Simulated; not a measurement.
`S[CH]([GaH2])[SeH]` + `[CH3][InH2]` → `[CH3][InH][SeH]` + `S[CH2][GaH2]`  (formal exchange of groups at the Se–C bond)

Calculated with an electronic-structure code (gas phase, PBE0-D4/def2-TZVP geometries, no zero-point term in ΔE). CBS: MP2 limit from def2 TZ/QZ plus the TZ coupled-cluster correction, frozen cores. Functionals use def2-TZVPP. Elements past krypton have def2 core potentials. For Ga, In, Se outer-core shells are correlated without core-valence functions, which leaves a few kJ/mol of doubt a bond. Scalar relativity is left out up to krypton. Each species was taken in one conformer, which may not be the lowest. Close contacts that the SMILES don't draw, and that count in the energies: Ga···S 2.61 Å in `S[CH]([GaH2])[SeH]`; Ga···S 2.62 Å in `S[CH2][GaH2]`.

`S[CH]([GaH2])[SeH]`:

```xyz
9

S     0.075   -1.253   -1.280
C    -0.544   -0.579    0.332
Ga   -0.422    1.197   -0.533
Se    0.435   -1.097    1.906
H     1.375   -0.997   -1.061
H    -1.556   -0.969    0.424
H    -1.672    1.746   -1.285
H     0.981    1.880   -0.410
H     1.326    0.073    1.906
```

`[CH3][InH2]`:

```xyz
7

C     0.013    0.086   -1.006
In    0.005   -0.086    1.141
H     1.020   -0.008   -1.411
H    -0.605   -0.710   -1.431
H    -0.417    1.039   -1.318
H     1.347   -0.787    1.978
H    -1.363    0.466    2.047
```

`[CH3][InH][SeH]`:

Z-matrix (Å, degrees):
```
C
In 1 2.143
H 1 1.091 2 109.5
H 1 1.090 2 111.5 3 -121.3
H 1 1.092 2 109.0 3 118.3
Se 2 2.519 1 116.0 3 -48.9
H 2 1.717 1 130.8 3 131.4
H 6 1.469 2 92.8 1 0.2
```

`S[CH2][GaH2]`:

Z-matrix (Å, degrees):
```
C
Ga 1 1.974
S 1 1.841 2 86.7
H 1 1.086 2 123.6 3 -112.7
H 1 1.089 2 115.8 3 105.7
H 2 1.566 1 117.0 3 84.2
H 2 1.562 1 117.8 3 -90.7
H 3 1.343 1 97.2 2 -79.3
```

Task: Is it downhill or uphill in electronic energy at CCSD(T)/CBS, and by how much? (Best estimate.)

Result: the program gave: Downhill: ΔE = -171.3 kJ/mol.

Task: What do these levels give: PBE-D4, r2SCAN0-D4, LC-ωPBE, HF/def2-SVP, MP2/def2-SVP, HF/def2-TZVPP? (Estimate.)

Result: The calculation gave: PBE-D4 -162.6, r2SCAN0-D4 -175.1, LC-ωPBE -168.5, HF/def2-SVP -184.5, MP2/def2-SVP -169.4, HF/def2-TZVPP -186.5 kJ/mol.

Largest T1 diagnostic among the species: 0.013.

Leaving LDA and LC-ωPBE aside and taking each functional with its dispersion term where it has one, the values, not all of them listed here, spread over 18.9 kJ/mol, from r2SCAN0-D4 to revPBE-D4. LDA lies +7.4 kJ/mol from PBE without D4. From PBE to PBE0 (25 % exact exchange), in def2-TZVPP and without D4, ΔE moves by −5.0 kJ/mol.

Wall times of runs on species here (7 to 9 atoms): revPBE-D4/def2-TZVPP single point (4 runs), 1.6 to 2.6 s each; PBE-D4/def2-TZVPP single point (4 runs), 2 to 3 s each; PBE0-D4/def2-TZVPP single point (4 runs), 2.5 to 4.7 s each; r2SCAN0-D4/def2-TZVPP single point (4 runs), 4.1 to 7.5 s each; PBE0-D4/def2-TZVP relaxation (4 runs), 17 to 48 s each; PBE0-D4/def2-TZVP vibrational analysis (4 runs), 88 s to 3.4 min each. They ran on 2 to 4 threads of Arm Neoverse V1 or Arm Neoverse V2 (where recorded). Some hosts were shared, and the program was a development build.
